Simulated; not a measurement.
`CC[N](C)[Zr]([O]C)([O]C)[O]C` and `C[O][Zr]([O]C)([O]C)[O]C` differ in one atom or group.

PBE0-D4/def2-TZVP geometries, multiplicity 1. Each molecule was computed in one conformer, which needn't be the lowest.

Elements past krypton have def2 core potentials.

```
                                        property  `CC[N](C)[Zr]([O]C)([O]C)[O]C`
            HOMO–LUMO gap (PBE0/def2-TZVPP) / eV                            6.06
              HOMO energy (PBE0/def2-TZVPP) / eV                           -5.86
size of the dipole moment (B3LYP/def2-TZVPP) / D                            0.43
              LUMO energy (PBE0/def2-TZVPP) / eV                            0.21
             HOMO–LUMO gap (PBE/def2-TZVPP) / eV                            4.10
           HOMO–LUMO gap (B3LYP/def2-TZVPP) / eV                            5.62
```

Q: Give the same properties after the change, and the shifts. (An estimate is asked.)

A: Computed: 
```
                                        property  `C[O][Zr]([O]C)([O]C)[O]C`  shift
            HOMO–LUMO gap (PBE0/def2-TZVPP) / eV                        7.61   1.55
              HOMO energy (PBE0/def2-TZVPP) / eV                       -7.51  -1.65
size of the dipole moment (B3LYP/def2-TZVPP) / D                        0.00  -0.43
              LUMO energy (PBE0/def2-TZVPP) / eV                        0.10  -0.11
             HOMO–LUMO gap (PBE/def2-TZVPP) / eV                        5.44   1.34
           HOMO–LUMO gap (B3LYP/def2-TZVPP) / eV                        7.14   1.52
```

With PBE0 the HOMO falls by 1.65 eV and the LUMO falls by 0.11 eV, so the gap widens by about 1.54 eV. PBE moves the HOMO by -1.38 eV and ωB97M-V by -1.75 eV.

B3LYP here is the variant with VWN-RPA as its local correlation; programs differ in this.

Positive LUMOs are unbound, so they and the gaps depend on the basis.

Wall-clock times of runs on species here (21 to 28 atoms): PBE0-D4/def2-TZVPP single point (2 runs), 2.5 to 4.2 s each; B97M-V/def2-TZVPP single point (2 runs), 3.4 to 6 s each; wB97M-V/def2-TZVPP single point (2 runs), 4.9 to 8 s each; PBE0-D4/def2-TZVP relaxation (2 runs), 64 to 65 s each. They ran on one NVIDIA H100 GPU, with 4 to 11 threads of AMD EPYC 7R13. The hosts and some GPUs were shared, and the program was a development build.
